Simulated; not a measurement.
Sc VI, configuration [Ne] 3s2 3p(1/2: 1, 3/2: 3). Calculated with a radial shooting solver on a logarithmic mesh with Libxc functionals: Dirac Kohn-Sham, BLYP, spin-unpolarised, spherical densities, finite nucleus; Fermi nuclear charge, rms radius 3.5459 fm.

Normalised radial functions P(r) = r R(r) (large component), r in bohr:

r,1s1/2,2s1/2,2p1/2
0.002666,0.4910,0.1445,0.0028
0.003006,0.5489,0.1615,0.0034
0.003362,0.6085,0.1790,0.0041
0.003791,0.6790,0.1997,0.0051
0.00424,0.7513,0.2209,0.0062
0.004781,0.8363,0.2458,0.0077
0.005348,0.9232,0.2712,0.0094
0.006029,1.0246,0.3009,0.0117
0.006744,1.1275,0.3309,0.0143
0.007604,1.2467,0.3656,0.0178
0.008505,1.3665,0.4004,0.0218
0.009589,1.5039,0.4401,0.0270
0.01073,1.6404,0.4794,0.0331
0.01209,1.7947,0.5235,0.0411
0.01353,1.9455,0.5661,0.0502
0.01525,2.1127,0.6129,0.0622
0.01706,2.2724,0.6568,0.0759
0.01923,2.4447,0.7030,0.0937
0.02151,2.6038,0.7442,0.1138
0.02426,2.7685,0.7847,0.1399
0.02713,2.9127,0.8171,0.1691
0.03035,3.0429,0.8422,0.2038
0.03421,3.1611,0.8585,0.2481
0.03827,3.2460,0.8609,0.2967
0.04315,3.3031,0.8464,0.3578
0.04826,3.3193,0.8138,0.4239
0.05441,3.2914,0.7547,0.5053
0.06086,3.2192,0.6741,0.5915
0.06862,3.0902,0.5576,0.6949
0.07676,2.9218,0.4192,0.8013
0.08654,2.6931,0.2386,0.9247
0.0968,2.4408,0.0412,1.0467
0.1091,2.1386,-0.1976,1.1815
0.1221,1.8384,-0.4400,1.3073
0.1376,1.5121,-0.7116,1.4366
0.154,1.2170,-0.9652,1.5463
0.1736,0.9251,-1.2228,1.6447
0.1942,0.6858,-1.4357,1.7117
0.2189,0.4724,-1.6187,1.7496
0.2448,0.3160,-1.7345,1.7480
0.2761,0.1925,-1.7893,1.7028
0.3088,0.1133,-1.7713,1.6193
0.3454,0.0620,-1.6879,1.4984
0.3894,0.0297,-1.5342,1.3336
0.4356,0.0136,-1.3444,1.1559
0.4911,0.0053,-1.1112,0.9522
0.5493,0.0019,-0.8855,0.7621
0.6193,0.0006,-0.6558,0.5715
0.6927,0.0002,-0.4678,0.4154
0.781,0.0000,-0.3045,0.2780
0.8736,0.0000,-0.1901,0.1795
0.985,0.0000,-0.1056,0.1042
1.102,0.0000,-0.0560,0.0580
1.242,0.0000,-0.0256,0.0282
1.389,0.0000,-0.0111,0.0131
1.567,0.0000,-0.0040,0.0051
1.752,0.0000,-0.0013,0.0019
1.976,0.0000,-0.0004,0.0006
2.21,0.0000,-0.0001,0.0002
2.491,0.0000,0.0000,0.0000
2.787,0.0000,0.0000,0.0000
3.142,0.0000,0.0000,0.0000
3.514,0.0000,0.0000,0.0000

1s1/2: eigenvalue -4482.0 eV, 0 radial nodes, <r> = 0.0730 bohr, 90 % of the charge inside 0.130 bohr. 2s1/2: eigenvalue -555.38 eV, 1 radial node at r = 0.0989 bohr, <r> = 0.343 bohr, 90 % of the charge inside 0.533 bohr. 2p1/2: eigenvalue -472.96 eV, 0 radial nodes, <r> = 0.305 bohr, 90 % of the charge inside 0.503 bohr.

The run behind this took 0.14 s of wall time on one thread (processor not recorded).
